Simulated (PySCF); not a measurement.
# Which method gave which barrier?

Saddle point of CH5F2NSi, singlet (CH₅F₂NSi ([CH3][NH][SiH]([F])[F]) → CH₅N ([CH3][NH2]) + SiF₂ (still joined by a long Si–N bond); bonds formed: N2–H4; bonds broken: Si1–H4; bonds weakened to dative contacts: Si1–N2), PBE0-D4/def2-TZVP structure:

```
10
angstrom
Si -1.0697 0.7856 1.0584
N 0.3409 -0.1993 0.4298
C 0.6287 -0.6277 -0.9360
H -0.5547 -0.7182 1.3896
F -1.9892 0.7717 -0.2618
F -0.6027 2.3169 1.1857
H 1.1698 -0.1277 1.0131
H -0.3137 -0.7410 -1.4715
H 1.2289 0.1197 -1.4627
H 1.1615 -1.5799 -0.9446
```

PySCF 2.14 with density fitting (its default auxiliary sets; JK sets also for MP2 and CCSD(T)); basis: def2-TZVPP, with def2-QZVPP for the basis limit; cores frozen in the correlated methods. Extrapolation: Hartree–Fock as exp(−7.88 √X), correlation as X^−2.97. Four methods, as single points on the PBE0-D4 structures, gave these electronic barriers from the start structure: 262.3, 297.3, 340.8, 399.7 kJ/mol.

Question: The methods were, in alphabetical order, BHLYP-D4, HF, PBE-D4, PBE0-D4. Which gave which? (A judgement: the text doesn't fix the answer.)

Answer: By the calculation: PBE-D4 262.3; PBE0-D4 297.3; BHLYP-D4 340.8; HF 399.7 kJ/mol. For comparison, CCSD(T) at an estimated basis limit (MP2 extrapolated from triple and quadruple zeta, plus CCSD(T) − MP2 in triple zeta) gives 312.8 kJ/mol.

T1 diagnostic: at most 0.014. The restricted Hartree–Fock reference is unstable towards an unrestricted one at one or more of these structures.

Losses and insertions of silylenes and their heavier kin drive the gas-phase chemistry of silicon and germanium vapour deposition.

Labels in which every atom is bracketed show which atoms are joined, not bond orders.

For scale, one of the runs: CCSD(T)/def2-TZVPP, 236 basis functions, launched by `OMP_NUM_THREADS=4 python run.py`. The run took 31 min on 4 CPU threads of an Intel Xeon (shared host), with 5.2 GiB of host memory at its peak.
